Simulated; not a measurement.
Reaction (formal exchange of groups at the Al–C bond): `[AlH2][CH2]C[TeH]` + `[CH3][AlH2]` → `[AlH2][CH2][AlH2]` + `CC[TeH]`

Computed with an electronic-structure code on PBE0-D4/def2-TZVP structures; ΔE is electronic, products minus reactants. CCSD(T)/CBS is the MP2 limit (def2-TZVPP, def2-QZVPP) plus CCSD(T) − MP2 in def2-TZVPP, frozen cores. This one scheme is used for every species. DFT in def2-TZVPP. HSE06 is defined as in plane-wave codes. Elements past krypton have def2 core potentials. For Te outer-core shells are correlated without core-valence functions, which leaves a few kJ/mol of doubt a bond. One conformer a species, not always the lowest.

| level | ΔE (kJ/mol) |
| --- | --- |
| PBE-D4 | -34.8 |
| BLYP-D4 | -32.0 |
| HSE06-D4 | -36.4 |
| PBE-QIDH | -38.6 |
| PBE0 | -37.3 |
| r2SCANh | -38.9 |
| HF/def2-SVP | -37.4 |
| CCSD(T)/def2-SVP | -38.9 |

Problem. What does CCSD(T)/CBS give? (Best estimate.)

Solution. Computed: -37.6 kJ/mol. The listed levels differ from it by 2.8, 5.6, 1.2, -1.0, 0.3, -1.3, 0.2, -1.3 kJ/mol.

Largest T1 diagnostic among the species: 0.010.

From BLYP to BHLYP (50 % exact exchange), in def2-TZVPP and without D4, ΔE moves by −3.1 kJ/mol. Leaving LDA and LC-ωPBE aside and taking each functional with its dispersion term where it has one, the values, not all of them listed here, spread over 6.7 kJ/mol, from r2SCAN0-D4 to BLYP-D4.

CCSD(T)/CBS has its own doubt, a few kJ/mol and more with outer-core shells, so smaller differences from it don't rank the levels.

Wall times of runs on species here (7 to 11 atoms): BLYP-D4/def2-TZVPP single point (4 runs), 1.4 to 2.4 s each on 2 to 4 threads; PBE0-D4/def2-TZVPP single point (4 runs), 1.2 to 3.3 s each on 2 to 4 threads; PBE0-D4/def2-TZVP relaxation (4 runs), 4.3 to 24 s each on 2 to 4 threads; CCSD(T)/def2-QZVPP single point, 6.2 min on 2 threads. The processor was Arm Neoverse V2 (where recorded). Some hosts were shared, and the program was a development build.
